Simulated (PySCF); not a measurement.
Si(F)2(NCO)(OH) (CHF2NO2Si), SMILES O=C=N[Si](O)(F)F. Heavy atoms are numbered as in [O:1]=[C:2]=[N:3][Si:4]([OH:5])([F:6])[F:7]. Hydrogens are named by the atom that carries them.

Coordinates come from a PBE-D3(BJ)/def2-SVP optimisation. This is a generated structure with no PubChem entry under its InChIKey; it may be hypothetical. One conformer was computed; it need not be the lowest.

Method: PBE/def2-TZVP (PySCF).

Atomic charges (e), one atom of each kind:

```tsv
atom	IAO	meta-Löwdin	Mulliken
O1	-0.31	-0.30	-0.16
C2	0.52	0.48	0.23
N3	-0.58	-0.49	-0.14
Si4	1.76	1.60	0.72
O5 (OH)	-0.76	-0.71	-0.45
F6	-0.50	-0.47	-0.26
H on O5	0.38	0.37	0.33
```

Computed Mayer and Wiberg (Löwdin basis) orders of the bonds:
| bond | Mayer | Wiberg |
|---|---|---|
| O1–C2 | 2.15 | 2.84 |
| C2–N3 | 2.02 | 2.43 |
| N3–Si4 | 1.14 | 1.31 |
| Si4–O5 | 1.31 | 1.73 |
| Si4–F6 | 1.19 | 1.71 |
| Si4–F7 | 1.19 | 1.71 |
